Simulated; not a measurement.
The multiplicity was assumed; other spin states weren't computed. def2 core potentials replace the inner electrons of Nb.

Z-matrix (Å, degrees):
```
Nb
O 1 2.2972
H 2 0.9775 1 121.80
H 2 0.9775 3 107.26 1 -147.38
Cl 1 2.4928 2 79.84 3 109.11
Nb 5 2.4722 1 71.21 2 -179.99
O 6 2.2987 5 80.61 1 -179.28
H 7 0.9779 6 120.96 5 -159.14
H 7 0.9779 8 107.07 6 -144.10
Cl 6 2.4723 7 80.59 8 20.61
Cl 6 2.4767 7 81.70 8 -69.25
Cl 6 2.4787 7 80.33 8 110.74
Nb 12 2.4788 6 71.62 7 -179.98
O 13 2.3020 12 81.21 6 179.99
H 14 0.9780 13 120.33 12 -67.70
H 14 0.9780 15 106.80 13 -141.98
Nb 11 2.4797 6 71.64 7 179.99
O 17 2.3011 11 79.88 6 180.00
H 18 0.9778 17 120.83 11 -109.70
H 18 0.9778 19 106.95 17 143.78
Cl 17 2.4793 18 81.37 19 70.30
Nb 21 2.4793 17 71.49 18 179.99
O 22 2.3015 21 80.19 17 -180.00
H 23 0.9778 22 120.77 21 111.52
H 23 0.9778 24 106.96 22 -143.43
Cl 22 2.4780 23 81.55 24 -68.47
Cl 22 2.4797 23 80.52 24 21.39
Cl 22 2.4797 23 80.51 24 -158.35
Cl 13 2.4922 14 80.42 15 22.17
Cl 13 2.4924 14 80.45 15 -157.54
Cl 17 2.4924 18 80.45 19 -19.59
Cl 17 2.4925 18 80.43 19 160.20
Nb 10 2.4927 6 71.22 7 179.27
O 33 2.2971 10 79.86 6 -179.96
H 34 0.9775 33 121.73 10 -107.37
H 34 0.9775 35 107.28 32 161.69
```
Charge +2, spin multiplicity 1.

Question: Estimate the LUMO, total energy and HOMO that the program with PBE0-D3(BJ)/def2-SVPD // PBE-D3(BJ)/def2-SVP returns for this input.

Answer: 
* **LUMO**: -8.68 eV
* **total energy**: -171958.64 eV
* **HOMO**: -11.02 eV
